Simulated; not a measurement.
Consider the redistribution: `[SiH3]C[CH2][GeH3]` + `N[SiH2]O[SiH3]` → `N[SiH2][O][GeH3]` + `[SiH3]CC[SiH3]`.

Isolated molecules relaxed with PBE0-D4/def2-TZVP; ΔE leaves out vibrations. CBS: MP2 limit from def2 TZ/QZ plus the TZ coupled-cluster correction, frozen cores. DFT in def2-TZVPP. For Ge outer-core shells are correlated without core-valence functions, which leaves a few kJ/mol of doubt a bond. Scalar relativity is left out up to krypton. Each species was taken in one conformer, which may not be the lowest.

`[SiH3]C[CH2][GeH3]`:

```xyz
14

Si    1.256   -1.541   -1.180
C     0.446   -0.595    0.227
C    -0.417    0.567   -0.265
Ge   -1.272    1.557    1.198
H     2.122   -0.627   -1.974
H     2.091   -2.664   -0.669
H     0.213   -2.097   -2.085
H     1.234   -0.236    0.899
H    -0.152   -1.300    0.816
H    -1.207    0.210   -0.933
H     0.180    1.277   -0.845
H    -0.192    2.124    2.138
H    -2.172    0.605    2.008
H    -2.129    2.720    0.664
```

`N[SiH2]O[SiH3]`:

```xyz
11

N    -2.260   -0.626    0.236
Si   -0.587   -0.773    0.508
O     0.321    0.362   -0.250
Si    1.792    0.995   -0.554
H    -2.802    0.090    0.690
H    -2.673   -0.903   -0.639
H    -0.358   -0.633    1.968
H    -0.166   -2.101   -0.001
H     2.664   -0.009   -1.219
H     1.625    2.167   -1.449
H     2.443    1.432    0.710
```

`N[SiH2][O][GeH3]`:

Z-matrix (Å, degrees):
```
Si
O 1 1.638
N 1 1.704 2 113.9
H 1 1.487 2 108.7 3 119.5
H 1 1.487 2 108.7 3 -119.5
Ge 2 1.772 1 135.0 3 -179.6
H 3 1.007 1 120.7 2 73.5
H 3 1.007 1 120.7 2 -73.6
H 6 1.538 2 108.8 1 -60.5
H 6 1.533 2 105.7 1 179.8
H 6 1.538 2 108.8 1 60.1
```

`[SiH3]CC[SiH3]`:

Cartesian coordinates in Å:
```
Si 0.544 -0.180 2.215
C -0.211 -0.515 0.528
C 0.217 0.510 -0.530
Si -0.547 0.182 -2.214
H 0.132 1.169 2.694
H 0.111 -1.194 3.215
H 2.029 -0.205 2.121
H -1.301 -0.528 0.633
H 0.071 -1.528 0.217
H 1.307 0.518 -0.639
H -0.059 1.524 -0.217
H -2.032 0.218 -2.111
H -0.147 -1.168 -2.698
H -0.114 1.196 -3.214
```

| level | ΔE (kJ/mol) |
| --- | --- |
| ωB97X-V | 55.5 |
| SCS-MP2/def2-QZVPP | 61.8 |

**Question.** What does CCSD(T)/CBS give? (An estimate is asked.)

**Answer.** Computed: +62.6 kJ/mol. The listed levels differ from it by -7.1, -0.8 kJ/mol.

Largest T1 diagnostic among the species: 0.012.

From PBE to PBE0 (25 % exact exchange), in def2-TZVPP and without D4, ΔE moves by +3.4 kJ/mol.

CCSD(T)/CBS has its own doubt, a few kJ/mol and more with outer-core shells, so smaller differences from it don't rank the levels.

Wall-clock times of runs on species here (11 to 14 atoms): PBE0-D4/def2-TZVPP single point (4 runs), 2 to 3 s each on 2 to 4 threads, plus one NVIDIA H100 GPU for one of the runs; MP2/def2-QZVPP single point (4 runs), 4.9 to 23 s each on 2 to 4 threads, plus one NVIDIA H100 GPU for one of the runs; PBE0-D4/def2-TZVP relaxation (4 runs), 15 to 23 s each on 2 to 4 threads, plus one NVIDIA H100 GPU for one of the runs; CCSD(T)/def2-TZVPP single point (4 runs), 7 s to 3 min each on 2 to 4 threads, plus one NVIDIA H100 GPU for one of the runs. They ran on various AMD EPYC and Arm Neoverse processors (where recorded). Some hosts and some GPUs were shared, so the times are rough. The program was a development build.
